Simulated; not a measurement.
Reactions of `CNBN`.

Computed with an electronic-structure code on PBE0-D4/def2-TZVP structures; ΔE is electronic, products minus reactants. CCSD(T)/CBS is the MP2 limit (def2-TZVPP, def2-QZVPP) plus CCSD(T) − MP2 in def2-TZVPP, frozen cores. This one scheme is used for every species. Functionals use def2-TZVPP. B3LYP here is the variant with VWN-RPA as its local correlation; programs differ in this. Triplets are unrestricted, without spin–orbit coupling. For Ge outer-core shells are correlated without core-valence functions, which leaves a few kJ/mol of doubt a bond. Scalar relativity is left out up to krypton. Each species was taken in one conformer, which may not be the lowest.

```csv
reaction,CCSD(T)/CBS(def2) (kcal/mol)
`CNBN` → `NBN` + `[CH2]` (triplet),95.2
`CNBN` + H–F → `NBF` + CH₃NH₂,-8.6
`CNBN` → `NBCN`,?
`CNBN` + H–F → `CNBF` + NH₃,?
`CNBN` + `BN` → `BNBNC` + NH₃,5.2
`CNBN` + `[OH][GeH2][F]` → `N[BH][GeH]([OH])[F]` + CH₃NH₂,20.4
`CNBN` + H₂ → `BNC` + NH₃,14.6
`CNBN` + `[SH][GeH3]` → `NB[S][GeH3]` + CH₃NH₂,6.3
```

(1) Fill in the missing values. (Estimate.)

Largest T1 diagnostic: 0.013, for `N[BH][GeH]([OH])[F]`.

Results:

(1) Computed: `CNBN` → `NBCN`: +24.9 kcal/mol; `CNBN` + H–F → `CNBF` + NH₃: -11.1 kcal/mol.

Wall times of runs on species here (2 to 13 atoms): PBE0-D4/def2-TZVPP single point (17 runs), 0.05 to 3.4 s each; PBE0-D4/def2-TZVP vibrational analysis (16 runs), 0.15 s to 2.8 min each. They ran on 2 to 4 threads of various AMD EPYC, Arm Neoverse and Intel Xeon processors (where recorded). Some hosts were shared, and the program was a development build.
